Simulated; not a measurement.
CH8BNOSi. Charge 0, multiplicity 1. The bonds changed during the relaxation, so this is another structure than the one it started from.

```xyz
13

B    -0.227    1.036   -0.926
C    -1.275   -0.177   -0.493
Si   -0.080   -0.502    0.826
N     1.144    0.368   -0.196
O     0.394   -2.034    1.181
H    -0.422    2.070   -0.325
H    -0.014    1.184   -2.104
H    -2.279    0.120   -0.196
H    -1.337   -0.980   -1.232
H    -0.176    0.304    2.070
H     1.656   -0.220   -0.845
H     1.790    1.027    0.219
H     0.826   -2.197    2.020
```

**Question.** Give the diagnostics of a CCSD(T)/def2-TZVPP run (frozen core, the Gaussian-basis code of the program). (An estimate is asked.)

**Answer.** The program gave: T1 = 0.0108, largest single amplitude 0.010, largest double 0.015, (T) share of the correlation energy 3.7 %, 9 CCSD cycles. The RHF solution is stable towards an unrestricted one. T1 lies under the customary mark of 0.02 for closed shells.
